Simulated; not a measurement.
The numbers below are computed, except where a source is named.
All-electron atom: the nickel ion Ni4+ in [Ar] 3d5 4p1 (not the ground configuration). Code: a radial shooting solver on a logarithmic mesh with Libxc functionals. Model: scalar-relativistic Kohn-Sham, r2SCAN, spin-unpolarised, spherical densities, finite nucleus; meta-GGA in the generalised Kohn-Sham scheme; Fermi nuclear charge, rms radius 3.7757 fm.

Unscreened Slater integrals over Kohn-Sham orbitals (hartree). Empty in this configuration: 4s.

integral,value
"F0(4p,4p)",0.41888
"F2(4p,4p)",0.22556
"F0(4p,3d)",0.53201
"F2(4p,3d)",0.13125
"G1(4p,3d)",0.047149
"G3(4p,3d)",0.043713
"F0(4p,3p)",0.53635
"F2(4p,3p)",0.12236
"G0(4p,3p)",0.031533
"G2(4p,3p)",0.037313
"F0(4p,3s)",0.53803
"G1(4p,3s)",0.036096
"F0(4p,4s)",0.44045
"G1(4p,4s)",0.29945
"F0(3d,3d)",1.1404
"F2(3d,3d)",0.54652
"F4(3d,3d)",0.34396
"F0(3d,3p)",1.1699
"F2(3d,3p)",0.56579
"G1(3d,3p)",0.69154
"G3(3d,3p)",0.42709
"F0(3d,3s)",1.1885
"G2(3d,3s)",0.53100
"F0(3d,4s)",0.58450
"G2(3d,4s)",0.060893
"F0(3p,3p)",1.2105
"F2(3p,3p)",0.61003
"F0(3p,3s)",1.2292
"G1(3p,3s)",0.81698
"F0(3p,4s)",0.58991
"G1(3p,4s)",0.045263
"F0(3s,3s)",1.2499
"F0(3s,4s)",0.59212
"G0(3s,4s)",0.033080
"F0(4s,4s)",0.46701

Derived for the open shells (J is the average intra-shell exchange parameter used in DFT+U). 3d: Racah B = F2/49 - 5 F4/441 = 0.007254 hartree, C = 35 F4/441 = 0.02730 hartree, C/B = 3.76, F4/F2 = 0.629, J = (F2 + F4)/14 = 0.06361 hartree. 4p: J = F2/5 = 0.04511 hartree.

Timing: the run behind this took 0.11 s (wall time) on one thread (processor not recorded).
